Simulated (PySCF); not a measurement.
# Substituent chemical shifts

Parent skeleton `[F:1][CH:2]1[CH2:3][SiH2:4][CH:5]=[CH:6][SiH2:7]1`; one hydrogen on atom 3 is replaced by X. Hydrogens on one atom are averaged.

PySCF 2.14 calculation with geometry from GFN2-xTB and shielding tensors at PBE0/pcSseg-1 (GIAO); isolated molecule, rapidly exchanging positions averaged, non-relativistic Hamiltonian, one conformer.

Shifts are taken against calculated references (same method and geometry level): $^{19}$F (σref 170.95) vs CFCl3; $^{13}$C (σref 186.93) and $^{29}$Si (σref 349.16) and $^{1}$H (σref 31.72) against TMS.

Q: Give δ (ppm) for X = CH2SiH3, C(S)CH3, ethynyl, CH2OH, CH2OCH3, vinyl, C2H5, CH=NH, CN.

A: 
```csv
X,SMILES,F1,C2,C3,Si4,C5,C6,Si7,H(C2),H(C3)
CH2SiH3,F[C@@H]1[SiH2]C=C[SiH2][C@@H]1C[SiH3],-252.9,89.5,28.0,-53.3,157.0,149.3,-56.1,5.43,1.17
C(S)CH3,CC(=S)[C@@H]1[SiH2]C=C[SiH2][C@H]1F,-231.4,86.3,64.3,-29.2,155.4,153.9,-54.1,5.60,4.68
ethynyl,C#C[C@@H]1[SiH2]C=C[SiH2][C@@H]1F,-243.9,91.5,20.8,-54.9,156.6,149.5,-57.4,5.55,2.22
CH2OH,OC[C@@H]1[SiH2]C=C[SiH2][C@H]1F,-233.1,91.3,35.7,-51.7,160.7,148.1,-57.1,5.02,2.62
CH2OCH3,COC[C@@H]1[SiH2]C=C[SiH2][C@H]1F,-232.6,91.4,34.5,-53.0,161.5,147.6,-56.6,4.99,2.54
vinyl,C=C[C@@H]1[SiH2]C=C[SiH2][C@@H]1F,-248.7,90.9,39.5,-56.0,157.2,149.3,-58.8,5.26,2.09
C2H5,CC[C@@H]1[SiH2]C=C[SiH2][C@@H]1F,-237.6,88.8,34.7,-54.7,152.9,154.7,-61.4,5.37,1.79
CH=NH,[H]/N=C\[C@@H]1[SiH2]C=C[SiH2][C@@H]1F,-248.9,86.7,43.8,-57.7,156.1,149.7,-59.3,5.52,1.88
CN,N#C[C@@H]1[SiH2]C=C[SiH2][C@H]1F,-238.5,86.6,16.1,-54.4,151.0,152.7,-60.7,5.55,2.86
```

Q: Which position responds most, and to which substituents?

A: C3: from 16.1 ppm with CN to 64.3 ppm with C(S)CH3.

Unscaled 19F shifts against computed CFCl3 carry errors that often reach 10 to 50 ppm.

Time and hardware: 9 timed runs behind this (PBE0/pcSseg-1 NMR shielding; inputs of 17 to 23 atoms) took 43 to 82 s of wall time each (median 67 s), on one thread of Arm Neoverse N1 or Arm Neoverse V1. The hosts were shared, so the times are rough.
